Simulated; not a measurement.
Consider the cleavage of the Sb–Si bond: `SB[SiH2][SbH2]` + `C#CO` → `C#C[O][SbH2]` + `[SiH3]BS`.

Computed with an electronic-structure code on PBE0-D4/def2-TZVP structures; ΔE is electronic, products minus reactants. CBS: MP2 limit from def2 TZ/QZ plus the TZ coupled-cluster correction, frozen cores. This one scheme is used for every species. DFT in def2-TZVPP. Elements past krypton have def2 core potentials. For Sb outer-core shells are correlated without core-valence functions, which leaves a few kJ/mol of doubt a bond. Each species was taken in one conformer, which may not be the lowest.

`SB[SiH2][SbH2]`:

```xyz
10

S    -2.327   -0.357   -0.675
B    -0.759    0.452   -0.774
Si    0.232    0.855    0.904
Sb    2.036   -0.986    1.116
H    -2.578   -0.545   -1.984
H    -0.276    0.682   -1.840
H    -0.588    0.806    2.146
H     0.954    2.156    0.860
H     2.424   -0.857   -0.544
H     0.883   -2.205    0.790
```

`C#CO`:

Cartesian coordinates in Å:
```
C -1.046 0.374 -0.059
C 0.041 -0.085 0.148
O 1.195 -0.607 0.441
H -2.008 0.783 -0.249
H 1.819 -0.465 -0.281
```

`C#C[O][SbH2]`:

```xyz
7

C     1.850    0.034    0.104
C     0.814   -0.563    0.231
O    -0.282   -1.215    0.372
Sb   -2.041   -0.309   -0.028
H     2.776    0.543   -0.002
H    -1.631    1.124    0.815
H    -1.486    0.386   -1.492
```

`[SiH3]BS`:

```xyz
8

Si    0.917   -0.567    0.675
B    -0.604    0.038   -0.491
S    -0.979    1.759   -0.561
H     1.587    0.558    1.383
H     1.935   -1.274   -0.153
H     0.416   -1.531    1.695
H    -1.253   -0.731   -1.131
H    -2.019    1.747   -1.417
```

Task: Is it downhill or uphill in electronic energy at CCSD(T)/CBS, and by how much? (Best estimate.)

Result: Computed: Uphill: ΔE = +30.1 kJ/mol.

Task: What do these levels give: CAM-B3LYP-D4, BHLYP, CAM-B3LYP, HF/def2-QZVPP, MP2/def2-QZVPP, HF/CBS(def2)? (Best estimate.)

Result: the program gave: CAM-B3LYP-D4 17.4, BHLYP 18.0, CAM-B3LYP 14.2, HF/def2-QZVPP 8.4, MP2/def2-QZVPP 31.3, HF/CBS(def2) 7.9 kJ/mol.

Largest T1 diagnostic among the species: 0.015.

At CCSD(T), def2-SVP lies +3.3 kJ/mol from the extrapolated value and def2-TZVPP −2.0 kJ/mol. From PBE to PBE0 (25 % exact exchange), in def2-TZVPP and without D4, ΔE moves by +5.0 kJ/mol.

Wall times of runs on species here (5 to 10 atoms): PBE0-D4/def2-TZVPP single point (4 runs), 0.45 to 3.8 s each on 2 to 4 threads; CAM-B3LYP-D4/def2-TZVPP single point (4 runs), 0.55 to 4.4 s each on 2 to 4 threads; B3LYP-D4/def2-TZVPP single point (4 runs), 0.65 to 6 s each on 2 to 4 threads; PBE0-D4/def2-TZVP relaxation (4 runs), 3.5 to 52 s each on 2 to 4 threads; CCSD(T)/def2-QZVPP single point, 33 s on 4 threads; PBE0-D4/def2-TZVP vibrational analysis (4 runs), 10 s to 2.9 min each on 2 to 4 threads. They ran on various AMD EPYC and Arm Neoverse processors. The hosts were shared, so the times are rough. The program was a development build.
